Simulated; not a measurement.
Values are calculated unless marked as measured or tabulated.
Spin polarisation of the 6p4 shell in Rn2+. Start: [Hg] 6p(up 2, down 2); electrons of 6p are moved from spin down to spin up, other shells keep equal spins. Code: a radial shooting solver on a logarithmic mesh with Libxc functionals. Model: scalar-relativistic Kohn-Sham, PBEsol, spin-polarised, spherical densities, finite nucleus; Fermi nuclear charge, rms radius of each element as measured or else 0.836 A^(1/3) + 0.57 fm.

moment (Bohr magnetons)  E - E(0) (eV)  e(6p up) (eV)  e(6p down) (eV)  6s down minus up (eV)  5d down minus up (eV)
0                                0.000        -25.016          -25.016                  0.000                  0.000
0.5                             -0.046        -25.194          -24.824                  0.322                  0.072
1                               -0.185        -25.359          -24.617                  0.645                  0.144
1.5                             -0.417        -25.514          -24.394                  0.972                  0.216
2                               -0.745        -25.657          -24.153                  1.304                  0.289

At moment 2 the spin-polarisation energy is -0.745 eV and the 6p exchange splitting 1.504 eV, that is 0.752 eV per Bohr magneton; E = -I m^2/4 would give I = 0.745 eV.

Run times: 5 timed runs behind this took 0.22 to 0.24 s of wall time each (median 0.23 s), on one thread (processor not recorded).
